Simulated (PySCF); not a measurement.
PySCF input for Se(Me)(OMe) (C2H6OSe), SMILES CO[Se]C, PBE/def2-TZVP. Geometry: B3LYP-D3(BJ)/def2-SVP. One conformer was computed; it need not be the lowest.

```python
import numpy as np
from pyscf import gto, scf, dft, lo
from pyscf.data import radii
from pyscf.prop.polarizability import rks as pol

mol = gto.M(
    atom='''
    Se   -0.31258510   -0.17933867    0.59294148
    C    -1.18159167    1.37886851   -0.20613972
    H    -2.13185701    1.51797837    0.33195266
    H    -1.38952396    1.21671917   -1.27245645
    H    -0.54521075    2.26263127   -0.06490308
    O     1.26855581   -0.06611702   -0.31887817
    C     1.28344615   -0.68461508   -1.59045584
    H     0.57740599   -0.21268138   -2.29990177
    H     2.30518083   -0.55961962   -1.98479517
    H     1.05232502   -1.76409721   -1.53930761
    ''',
    basis='def2-TZVP',
    charge=0,
    spin=0,
    max_memory=1600,
    verbose=4,
)
mf = dft.RKS(mol, xc='pbe').density_fit(auxbasis='def2-universal-jkfit')
mf.grids.level = 3
mf.conv_tol = 1e-10
mf.max_cycle = 100
mf.kernel()
mf.analyze()

# [left out here: the lines that compute and print the populations, bond orders and multipoles]
```

Log of the run:

```
PySCF version 2.14.0

[INPUT] verbose = 4
[INPUT] num. atoms = 10
[INPUT] num. electrons = 60
[INPUT] charge = 0
[INPUT] spin (= nelec alpha-beta = 2S) = 0
[INPUT] symmetry False subgroup None
[INPUT] Mole.unit = angstrom
[INPUT] Symbol           X                Y                Z      unit          X                Y                Z       unit  Magmom
[INPUT]  1 Se    -0.312585100000  -0.179338670000   0.592941480000 AA   -0.590700229620  -0.338900969844   1.120497005094 Bohr   0.0
[INPUT]  2 C     -1.181591670000   1.378868510000  -0.206139720000 AA   -2.232884647367   2.605683845687  -0.389547614195 Bohr   0.0
[INPUT]  3 H     -2.131857010000   1.517978370000   0.331952660000 AA   -4.028625885634   2.868563382314   0.627299613721 Bohr   0.0
[INPUT]  4 H     -1.389523960000   1.216719170000  -1.272456450000 AA   -2.625819727921   2.299266001808  -2.404594195936 Bohr   0.0
[INPUT]  5 H     -0.545210750000   2.262631270000  -0.064903080000 AA   -1.030298997669   4.275753421177  -0.122649045841 Bohr   0.0
[INPUT]  6 O      1.268555810000  -0.066117020000  -0.318878170000 AA    2.397223054626  -0.124943059972  -0.602592408402 Bohr   0.0
[INPUT]  7 C      1.283446150000  -0.684615080000  -1.590455840000 AA    2.425361719127  -1.293735001947  -3.005525950815 Bohr   0.0
[INPUT]  8 H      0.577405990000  -0.212681380000  -2.299901770000 AA    1.091139183783  -0.401909559995  -4.346184458702 Bohr   0.0
[INPUT]  9 H      2.305180830000  -0.559619620000  -1.984795170000 AA    4.356160436298  -1.057527815733  -3.750719284660 Bohr   0.0
[INPUT] 10 H      1.052325020000  -1.764097210000  -1.539307610000 AA    1.988606081827  -3.333660584009  -2.908869804359 Bohr   0.0

nuclear repulsion = 278.897749792494
number of shells = 73
number of NR pGTOs = 289
number of NR cGTOs = 177
basis = def2-TZVP
ecp = {}


[settings echo left out]
init E= -2555.29018388979
  HOMO = -0.236025967351765  LUMO = -0.115915403411805  gap/eV = 3.26837
[...]
MO #106 energy= 1.89354096592008   occ= 0
MO #107 energy= 1.93953198509693   occ= 0
MO #108 energy= 1.96590120721907   occ= 0
MO #109 energy= 1.97535464420501   occ= 0
MO #110 energy= 2.03266250704597   occ= 0
MO #111 energy= 2.06280384996318   occ= 0
MO #112 energy= 2.08838905921343   occ= 0
MO #113 energy= 2.15481304071619   occ= 0
MO #114 energy= 2.18397048828754   occ= 0
MO #115 energy= 2.2009980232957    occ= 0
MO #116 energy= 2.22044532103838   occ= 0
MO #117 energy= 2.26600444904011   occ= 0
MO #118 energy= 2.32212569887751   occ= 0
MO #119 energy= 2.33602826977731   occ= 0
MO #120 energy= 2.34905265462778   occ= 0
MO #121 energy= 2.43974474734646   occ= 0
MO #122 energy= 2.45798364366798   occ= 0
MO #123 energy= 2.47518126214689   occ= 0
MO #124 energy= 2.48161208966938   occ= 0
MO #125 energy= 2.52917099102316   occ= 0
MO #126 energy= 2.60238964436      occ= 0
MO #127 energy= 2.67695292339505   occ= 0
MO #128 energy= 2.71760458483617   occ= 0
MO #129 energy= 2.74198158841921   occ= 0
MO #130 energy= 2.85571429553897   occ= 0
MO #131 energy= 2.92778221814915   occ= 0
MO #132 energy= 2.97746491160037   occ= 0
MO #133 energy= 2.98239434285767   occ= 0
MO #134 energy= 2.99683117358626   occ= 0
MO #135 energy= 3.10288343613238   occ= 0
MO #136 energy= 3.13553734766539   occ= 0
MO #137 energy= 3.16499260678882   occ= 0
MO #138 energy= 3.16795600845529   occ= 0
MO #139 energy= 3.19540318889047   occ= 0
MO #140 energy= 3.21619392588467   occ= 0
MO #141 energy= 3.24633437803009   occ= 0
MO #142 energy= 3.2841134340229    occ= 0
MO #143 energy= 3.31651112814976   occ= 0
MO #144 energy= 3.36912405585868   occ= 0
MO #145 energy= 3.40123767321223   occ= 0
MO #146 energy= 3.42321395247709   occ= 0
MO #147 energy= 3.46428271669427   occ= 0
MO #148 energy= 3.46503590896748   occ= 0
MO #149 energy= 3.515169265128     occ= 0
MO #150 energy= 3.54441597664953   occ= 0
MO #151 energy= 3.57119208417245   occ= 0
MO #152 energy= 3.58777906695211   occ= 0
MO #153 energy= 3.66214497129879   occ= 0
MO #154 energy= 4.03188498962872   occ= 0
MO #155 energy= 4.07885095687044   occ= 0
MO #156 energy= 4.08385701015281   occ= 0
MO #157 energy= 4.09453826512766   occ= 0
MO #158 energy= 4.15551540951801   occ= 0
MO #159 energy= 4.27927818616857   occ= 0
MO #160 energy= 4.29734938641908   occ= 0
MO #161 energy= 4.38644233541096   occ= 0
MO #162 energy= 5.08868138271752   occ= 0
MO #163 energy= 5.11131880513387   occ= 0
MO #164 energy= 5.25672195485883   occ= 0
MO #165 energy= 5.32748091483434   occ= 0
MO #166 energy= 5.60164005958574   occ= 0
MO #167 energy= 5.69691138117081   occ= 0
MO #168 energy= 5.77996611788248   occ= 0
MO #169 energy= 6.34759812798365   occ= 0
MO #170 energy= 6.40993317496169   occ= 0
MO #171 energy= 6.58057910495992   occ= 0
MO #172 energy= 6.62259138730143   occ= 0
MO #173 energy= 6.84852897953717   occ= 0
MO #174 energy= 7.06048406809981   occ= 0
MO #175 energy= 21.8491901181382   occ= 0
MO #176 energy= 22.0084417943899   occ= 0
MO #177 energy= 43.2753879493717   occ= 0
 ** Mulliken pop on meta-lowdin orthogonal AOs  **
 ** Mulliken pop  **
pop of  0 Se 1s           1.99997
pop of  0 Se 2s           1.99959
pop of  0 Se 3s           1.99861
pop of  0 Se 4s           1.81049
pop of  0 Se 5s           0.00418
pop of  0 Se 6s           0.00157
pop of  0 Se 2px          1.99998
pop of  0 Se 2py          1.99998
pop of  0 Se 2pz          1.99998
pop of  0 Se 3px          1.99971
pop of  0 Se 3py          1.99976
pop of  0 Se 3pz          1.99977
pop of  0 Se 4px          0.87433
pop of  0 Se 4py          1.40699
pop of  0 Se 4pz          1.51302
pop of  0 Se 5px          0.00848
pop of  0 Se 5py          0.00440
pop of  0 Se 5pz          0.00307
pop of  0 Se 6px          0.00149
pop of  0 Se 6py          0.00064
pop of  0 Se 6pz          0.00046
pop of  0 Se 3dxy         1.99978
pop of  0 Se 3dyz         1.99980
pop of  0 Se 3dz^2        1.99980
pop of  0 Se 3dxz         1.99978
pop of  0 Se 3dx2-y2      1.99977
pop of  0 Se 4dxy         0.00836
pop of  0 Se 4dyz         0.00408
pop of  0 Se 4dz^2        0.00416
pop of  0 Se 4dxz         0.00507
pop of  0 Se 4dx2-y2      0.00408
pop of  0 Se 5dxy         0.00028
pop of  0 Se 5dyz         0.00022
pop of  0 Se 5dz^2        0.00031
pop of  0 Se 5dxz         0.00032
pop of  0 Se 5dx2-y2      0.00057
pop of  0 Se 6dxy         0.00004
pop of  0 Se 6dyz         0.00003
pop of  0 Se 6dz^2        0.00002
pop of  0 Se 6dxz         0.00005
pop of  0 Se 6dx2-y2      0.00004
pop of  0 Se 4f-3         0.00050
pop of  0 Se 4f-2         0.00050
pop of  0 Se 4f-1         0.00010
pop of  0 Se 4f+0         0.00033
pop of  0 Se 4f+1         0.00057
pop of  0 Se 4f+2         0.00031
pop of  0 Se 4f+3         0.00048
pop of  1 C 1s            1.99985
pop of  1 C 2s            1.09527
pop of  1 C 3s            0.00254
pop of  1 C 4s            0.00250
pop of  1 C 5s            0.00017
pop of  1 C 2px           1.12493
pop of  1 C 2py           1.07509
pop of  1 C 2pz           1.13418
pop of  1 C 3px           0.00221
pop of  1 C 3py           0.00188
pop of  1 C 3pz           0.00197
pop of  1 C 4px           0.00047
pop of  1 C 4py           0.00035
pop of  1 C 4pz           0.00044
pop of  1 C 3dxy          0.00115
pop of  1 C 3dyz          0.00118
pop of  1 C 3dz^2         0.00116
pop of  1 C 3dxz          0.00134
pop of  1 C 3dx2-y2       0.00144
pop of  1 C 4dxy          0.00025
pop of  1 C 4dyz          0.00010
pop of  1 C 4dz^2         0.00026
pop of  1 C 4dxz          0.00008
pop of  1 C 4dx2-y2       0.00025
pop of  1 C 4f-3          0.00010
pop of  1 C 4f-2          0.00009
pop of  1 C 4f-1          0.00017
pop of  1 C 4f+0          0.00089
pop of  1 C 4f+1          0.00024
pop of  1 C 4f+2          0.00005
pop of  1 C 4f+3          0.00083
pop of  2 H 1s            0.85231
pop of  2 H 2s            0.00418
pop of  2 H 3s            0.00256
pop of  2 H 2px           0.00050
pop of  2 H 2py           0.00010
pop of  2 H 2pz           0.00019
pop of  3 H 1s            0.86426
pop of  3 H 2s            0.00399
pop of  3 H 3s            0.00271
pop of  3 H 2px           0.00008
pop of  3 H 2py           0.00017
pop of  3 H 2pz           0.00058
pop of  4 H 1s            0.85566
pop of  4 H 2s            0.00530
pop of  4 H 3s            0.00287
pop of  4 H 2px           0.00035
pop of  4 H 2py           0.00039
pop of  4 H 2pz           0.00005
pop of  5 O 1s            1.99993
pop of  5 O 2s            1.71420
pop of  5 O 3s            0.00491
pop of  5 O 4s            0.00067
pop of  5 O 5s            0.00006
pop of  5 O 2px           1.52477
pop of  5 O 2py           1.80125
pop of  5 O 2pz           1.41906
pop of  5 O 3px           0.00381
pop of  5 O 3py           0.00610
pop of  5 O 3pz           0.00371
pop of  5 O 4px           0.00043
pop of  5 O 4py           0.00018
pop of  5 O 4pz           0.00010
pop of  5 O 3dxy          0.00180
pop of  5 O 3dyz          0.00179
pop of  5 O 3dz^2         0.00170
pop of  5 O 3dxz          0.00187
pop of  5 O 3dx2-y2       0.00268
pop of  5 O 4dxy          0.00019
pop of  5 O 4dyz          0.00011
pop of  5 O 4dz^2         0.00007
pop of  5 O 4dxz          0.00016
pop of  5 O 4dx2-y2       0.00028
pop of  5 O 4f-3          0.00003
pop of  5 O 4f-2          0.00007
pop of  5 O 4f-1          0.00019
pop of  5 O 4f+0          0.00014
pop of  5 O 4f+1          0.00008
pop of  5 O 4f+2          0.00017
pop of  5 O 4f+3          0.00005
pop of  6 C 1s            1.99985
pop of  6 C 2s            1.02859
pop of  6 C 3s            0.00408
pop of  6 C 4s            0.00126
pop of  6 C 5s            0.00009
pop of  6 C 2px           1.14601
pop of  6 C 2py           1.07887
pop of  6 C 2pz           0.85237
pop of  6 C 3px           0.00304
pop of  6 C 3py           0.00426
pop of  6 C 3pz           0.00622
pop of  6 C 4px           0.00034
pop of  6 C 4py           0.00024
pop of  6 C 4pz           0.00056
pop of  6 C 3dxy          0.00110
pop of  6 C 3dyz          0.00233
pop of  6 C 3dz^2         0.00257
pop of  6 C 3dxz          0.00213
pop of  6 C 3dx2-y2       0.00146
pop of  6 C 4dxy          0.00013
pop of  6 C 4dyz          0.00007
pop of  6 C 4dz^2         0.00007
pop of  6 C 4dxz          0.00019
pop of  6 C 4dx2-y2       0.00018
pop of  6 C 4f-3          0.00040
pop of  6 C 4f-2          0.00009
pop of  6 C 4f-1          0.00063
pop of  6 C 4f+0          0.00029
pop of  6 C 4f+1          0.00014
pop of  6 C 4f+2          0.00039
pop of  6 C 4f+3          0.00034
pop of  7 H 1s            0.89426
pop of  7 H 2s            0.00403
pop of  7 H 3s            0.00258
pop of  7 H 2px           0.00040
pop of  7 H 2py           0.00028
pop of  7 H 2pz           0.00037
pop of  8 H 1s            0.86266
pop of  8 H 2s            0.00506
pop of  8 H 3s            0.00268
pop of  8 H 2px           0.00062
pop of  8 H 2py           0.00009
pop of  8 H 2pz           0.00015
pop of  9 H 1s            0.88604
pop of  9 H 2s            0.00467
pop of  9 H 3s            0.00273
pop of  9 H 2px           0.00014
pop of  9 H 2py           0.00071
pop of  9 H 2pz           0.00020
 [note: PySCF takes these on meta-Lowdin orbitals]
 ** Mulliken atomic charges  **
charge of    0Se =      0.34417
charge of    1C =     -0.45142
charge of    2H =      0.14018
charge of    3H =      0.12821
charge of    4H =      0.13538
charge of    5O =     -0.49058
charge of    6C =     -0.13829
charge of    7H =      0.09809
charge of    8H =      0.12874
charge of    9H =      0.10553
Dipole moment(X, Y, Z, Debye): -1.12602,  0.42408, -1.28525
Mulliken charges [ 0.1522 -0.4193  0.1381  0.1405  0.1502 -0.3148 -0.194   0.1024  0.1267
  0.1179] spin [0. 0. 0. 0. 0. 0. 0. 0. 0. 0.]
lowdin charges [ 0.3701 -0.5194  0.1215  0.1094  0.1148 -0.0798 -0.4265  0.0969  0.114
  0.099 ] spin [0. 0. 0. 0. 0. 0. 0. 0. 0. 0.]
meta_lowdin charges [ 0.3442 -0.4514  0.1402  0.1282  0.1354 -0.4906 -0.1383  0.0981  0.1287
  0.1055] spin [0. 0. 0. 0. 0. 0. 0. 0. 0. 0.]
IAO charges [ 0.3769 -0.5592  0.168   0.1572  0.1662 -0.5077 -0.2167  0.124   0.1585
  0.1329] spin [0. 0. 0. 0. 0. 0. 0. 0. 0. 0.]
bond order Se1-C2: Mayer 1.053, Wiberg (Lowdin) 1.489
bond order C2-H3: Mayer 0.942, Wiberg (Lowdin) 0.925
bond order C2-H4: Mayer 0.953, Wiberg (Lowdin) 0.938
bond order C2-H5: Mayer 0.952, Wiberg (Lowdin) 0.934
bond order Se1-O6: Mayer 0.985, Wiberg (Lowdin) 1.413
bond order Se1-C7: Mayer 0.039, Wiberg (Lowdin) 0.221
bond order O6-C7: Mayer 0.996, Wiberg (Lowdin) 1.609
bond order C7-H8: Mayer 0.961, Wiberg (Lowdin) 0.942
bond order C7-H9: Mayer 0.952, Wiberg (Lowdin) 0.928
bond order C7-H10: Mayer 0.967, Wiberg (Lowdin) 0.942
dipole / D [-1.126   0.4241 -1.2853] traceless quadrupole (Buckingham) / D A [[-0.4375 -3.834  -3.4325]
 [-3.834   0.0895  0.2584]
 [-3.4325  0.2584  0.3481]]
ESP charges [ 0.0346 -0.6342  0.2449  0.2056  0.2108 -0.2003 -0.1019  0.0758  0.0963
  0.0685]
Isotropic polarizability 58.2230991407
Polarizability anisotropy 3.12526183246
 [note: this figure uses only the diagonal of the tensor in the input frame; it omits the off-diagonal elements (xy -9.71, xz -7.89, yz -0.13 bohr^3), so the true, rotation-invariant anisotropy is much larger]
```

Self-consistency was reached.

Cost: very roughly 50 core-seconds.
